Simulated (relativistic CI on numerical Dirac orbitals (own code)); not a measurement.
# Calculated levels, Mc⁹⁷⁺

Calculated at this level of theory: Dirac-Coulomb-Breit CI, orbitals from a KLI potential per configuration, model QED, unscaled Slater integrals (own radial code, finite nucleus).

Configurations in the expansion (outside the closed core [Ne]): 3s2.3p6, 3s2.3p5.3d, 3s.3p6.3d, 3s2.3p5.4s, 3s2.3p5.4p, 3s2.3p5.4d, 3s2.3p5.4f, 3s.3p6.4s, 3s.3p6.4p, 3s2.3p5.5s, 3p6.3d.4p, 3s.3p6.4d, 3s2.3p5.5p, 3s.3p6.4f, 3s2.3p5.5d, 3s2.3p5.5f, 3s2.3p5.5g, 3s2.3p5.6s, 3s2.3p5.6p, 3s2.3p5.6d, 3s.3p6.5s, 3s.3p6.5p, 3p6.3d2, 3p5.3d3, 3p5.3d2.4s, 3p5.3d2.4p, 3p5.3d2.4d, 3p5.3d2.4f, 3p6.3d.4s, 3p5.3d.4s2, 3p5.3d.4s.4p, 3p5.3d.4s.4d, 3p5.3d.4s.4f. Double excitations out of closed p, d and f shells are left out; levels of such configurations are missing from the list, as are those of other unlisted configurations, and high levels can miss mixing partners. These lack a partner that the ground configuration has and come out too high: 3s2.3p5.5s, 3s2.3p5.5p, 3s2.3p5.5d, 3s2.3p5.5f, 3s2.3p5.5g.

```
No.  Configuration  Term  J   E (Ry)    %  Landé g  Lifetime (s)
  1        3s2.3p6    1S  0    0.000  100                       
  2     3s2.3p5.3d   3P°  0   31.489  100                       
  3     3s2.3p5.3d   3P°  1   33.120   58    1.063      2.10e-11
  4     3s2.3p5.3d   3F°  3   33.141   54    1.031      1.09e-01
  5     3s2.3p5.3d   3D°  2   33.832   53    1.033      1.27e-04
  6     3s2.3p5.3d   3F°  4   76.014  100    1.216      9.19e-10
  7     3s2.3p5.3d   1D°  2   76.861   47    1.177      8.63e-10
  8     3s2.3p5.3d   3D°  3   78.233   71    1.204      8.27e-10
  9     3s2.3p5.3d   1P°  1   82.007   60    1.035      9.33e-14
 10     3s2.3p5.3d   3F°  2  283.765   74    0.725      2.66e-12
 11     3s2.3p5.3d   3D°  1  289.038   49    0.803      4.17e-15
 12      3s.3p6.3d    3D  1  315.501  100    0.468      2.50e-15
 13      3s.3p6.3d    3D  2  316.546   63    1.065      2.46e-15
 14     3s2.3p5.3d   3P°  2  328.063   47    1.258      2.62e-12
 15     3s2.3p5.3d   3F°  3  328.648   44    1.074      2.63e-12
 16      3s.3p6.3d    3D  3  359.270  100    1.297      2.49e-15
 17      3s.3p6.3d    1D  2  361.351   63    1.032      2.49e-15
 18     3s2.3p5.4s   3P°  2  438.462  100    1.466      9.62e-13
 19     3s2.3p5.4s   1P°  1  439.061   67    1.128      2.88e-15
 20     3s2.3p5.4p    3P  1  450.586   50    1.466      4.93e-15
 21     3s2.3p5.4p    3D  2  450.752   50    1.132      4.93e-15
 22     3s2.3p5.4p    3D  3  548.559  100    1.306      7.99e-15
 23     3s2.3p5.4p    1P  1  548.571   56    1.303      7.99e-15
 24     3s2.3p5.4p    3P  2  549.379   67    1.306      7.78e-15
 25     3s2.3p5.4p    1S  0  552.260   65               8.49e-15
 26     3s2.3p5.4d   3P°  0  563.161  100               2.26e-14
 27     3s2.3p5.4d   3P°  1  563.785   56    1.057      5.02e-15
 28     3s2.3p5.4d   3F°  3  563.791   53    1.038      2.21e-14
 29     3s2.3p5.4d   3D°  2  564.344   54    1.042      2.17e-14
 30     3s2.3p5.4d   3F°  4  581.451  100    1.225      3.55e-13
 31     3s2.3p5.4d   1D°  2  581.829   47    1.189      3.47e-13
 32     3s2.3p5.4d   1P°  1  581.830   61    1.079      7.06e-16
 33     3s2.3p5.4d   3D°  3  582.287   71    1.216      3.49e-13
 34     3s2.3p5.4f    3D  1  592.449  100    0.496      6.25e-16
 35     3s2.3p5.4f    3G  4  593.189   54    1.012      6.46e-16
 36     3s2.3p5.4f    3D  2  593.536   50    0.911      6.34e-16
 37     3s2.3p5.4f    3F  3  593.910   50    0.976      6.42e-16
 38     3s2.3p5.4f    3G  5  599.879  100    1.177      6.94e-16
 39     3s2.3p5.4f    1F  3  600.610   44    1.124      6.82e-16
 40     3s2.3p5.4f    3F  4  601.211   71    1.159      6.92e-16
 41     3s2.3p5.4f    1D  2  601.638   62    1.008      6.92e-16
 42        3p6.3d2    3F  2  633.174   69    0.757              
 43        3p6.3d2    3P  0  636.673   62                       
 44    3p5.3d3(2D)   3D°  2  665.127   28    1.040              
 45    3p5.3d3(2D)   3P°  1  666.205   25    1.022              
 46    3p5.3d3(2D)   3F°  3  666.297   26    1.030              
 47    3p5.3d3(2D)   3P°  0  666.471   53                       
 48        3p6.3d2    3F  3  676.531  100    1.049              
 49        3p6.3d2    3P  2  677.934   50    1.136              
 50        3p6.3d2    1G  4  678.227   78    1.020              
 51        3p6.3d2    3P  1  678.823  100    1.470              
 52     3s2.3p5.4s   3P°  0  691.054  100               4.12e-13
 53     3s2.3p5.4s   3P°  1  691.317   66    1.291      1.28e-14
 54     3s2.3p5.4p    3D  1  702.952   74    0.625      4.96e-15
 55     3s2.3p5.4p    3P  0  705.902   65               5.11e-15
 56    3p5.3d3(4F)   5F°  3  707.142   37    1.219              
 57    3p5.3d3(4F)   5G°  4  707.767   33    1.151              
 58    3p5.3d3(2P)   3P°  2  708.102   21    1.315              
 59    3p5.3d3(2G)   3H°  6  708.313   41    1.070              
 60    3p5.3d3(2F)   3G°  5  708.584   35    1.100              
 61    3p5.3d3(4F)   5D°  2  708.711   37    1.218              
 62    3p5.3d3(4F)   5D°  1  708.789   38    0.976              
 63    3p5.3d3(2H)   3H°  4  708.930   27    1.010              
 64    3p5.3d3(4F)   3G°  3  708.962   41    1.033              
 65    3p5.3d3(4F)   5D°  0  709.086   42                       
 66    3p5.3d3(4F)   3G°  4  709.716   38    1.067              
 67    3p5.3d3(4P)   3D°  2  710.141   33    1.184              
 68    3p5.3d3(2P)   3S°  1  710.348   31    1.612              
 69    3p5.3d3(2G)   3G°  3  710.427   27    1.087              
 70    3p5.3d3(2G)   1H°  5  710.577   33    1.033
```

Energies count from the lowest computed level; ° marks odd parity; lifetimes are radiative, by E1, M1, E2, M2, E3 decay to levels of this space only; some are left blank where a channel outside the calculation adds to the decay or the decay crosses a small, uncertain gap. Percentages are summed over parent terms; the parents shown are those of the largest component, closed shells are left out there.

The mean weight of the leading LS term, summed over parents, in these 70 levels is 60 %, and that of the leading jj configuration (from the same eigenvectors) 100 %, so jj coupling describes them better and the LS labels are nominal.

At this charge energies of transitions that change n are usually good to better than 1 %, and those within a shell (Δn = 0) to a few per cent.

LS names give the leading component of a level, which can be under half, so a name can repeat, a term be missing and a line seem to break the LS rules.

Run time: the calculation behind this needed 3.3 s on one thread of Intel Xeon 6975P-C (Granite Rapids). The host was shared with other jobs.
